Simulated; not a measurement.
Species: Sg II. Configuration: [Rn] 5f14 6d2.5 7s2 7d0.5 (fractional occupations, a model configuration).

All-electron calculation, scalar-relativistic Kohn-Sham, PBEsol, spin-polarised, spherical densities, point nucleus; open shells are filled with parallel spins first (spin-orbit coupling, left out, can overturn this in heavy ions). Program: a radial shooting solver on a logarithmic mesh with Libxc functionals.

Energy parts (hartree):
total: -40524.5930
kinetic: 51888.7767
electron-nucleus: -106438.7203
Hartree: 14631.1633
exchange-correlation: -605.8127

Orbitals (lengths in bohr, moments of r in powers of bohr; r(max) is where P^2 peaks):
orbital  occ.  eigenvalue (hartree)      <r^2>    r(max)
1s up       1             -6118.572  0.0001686  0.006027
1s down     1             -6118.572  0.0001686  0.006027
2s up       1             -1213.238   0.002474   0.03797
2s down     1             -1213.235   0.002474   0.03797
2p up       3             -941.0411   0.002456   0.03433
2p down     3             -941.0392   0.002456   0.03433
3s up       1             -320.0277    0.01600    0.1091
3s down     1             -320.0270    0.01600    0.1091
3p up       3             -246.8817    0.01854    0.1161
3p down     3             -246.8811    0.01854    0.1161
3d up       5             -198.1055    0.01570   0.09578
3d down     5             -198.1041    0.01570   0.09578
4s up       1             -88.60380    0.07193    0.2418
4s down     1             -88.60216    0.07193    0.2418
4p up       3             -64.92599    0.08879    0.2668
4p down     3             -64.92447    0.08879    0.2668
4d up       5             -46.34297    0.09575    0.2693
4d down     5             -46.34116    0.09575    0.2693
4f up       7             -28.29364    0.08823    0.2282
4f down     7             -28.29196    0.08823    0.2282
5s up       1             -21.84533     0.2846    0.4862
5s down     1             -21.84145     0.2846    0.4862
5p up       3             -14.11437     0.3768    0.5516
5p down     3             -14.11106     0.3768    0.5516
5d up       5              -7.54835     0.4969    0.6105
5d down     5              -7.54498     0.4965    0.6105
5f up       7              -1.54629     0.8848    0.7038
5f down     7              -1.53554     0.8733    0.7034
6s up       1              -3.81856      1.296    0.9954
6s down     1              -3.79775      1.286    0.9938
6p up       3              -1.94575      2.093     1.218
6p down     3              -1.90395      2.067     1.213
6d up     2.5              -0.55407      4.987     1.689
6d down     0              -0.49567      5.137     1.677
6f up       0              -0.06955      92.34     7.850
7s up       1              -0.62255      8.019     2.384
7s down     1              -0.57098      8.365     2.410
7p up       0              -0.31495      16.02     3.253
7p down     0              -0.28470      17.01     3.333
7d up     0.5              -0.12308      56.20     6.493

The highest occupied level is 7d up at -3.349 eV. The configuration is held as typed, so some empty levels lie below it. Summed over all electrons, <r^2> = 95.31 bohr^2, which gives a Langevin (diamagnetic) susceptibility term of -75.5 x 10^-6 cm^3/mol. The density falls to 0.001 e/bohr^3 at r = 4.42 bohr. Spin moment in Bohr magnetons: 3.

Time and hardware: the run behind this took 0.45 s of wall time on one thread (processor not recorded).
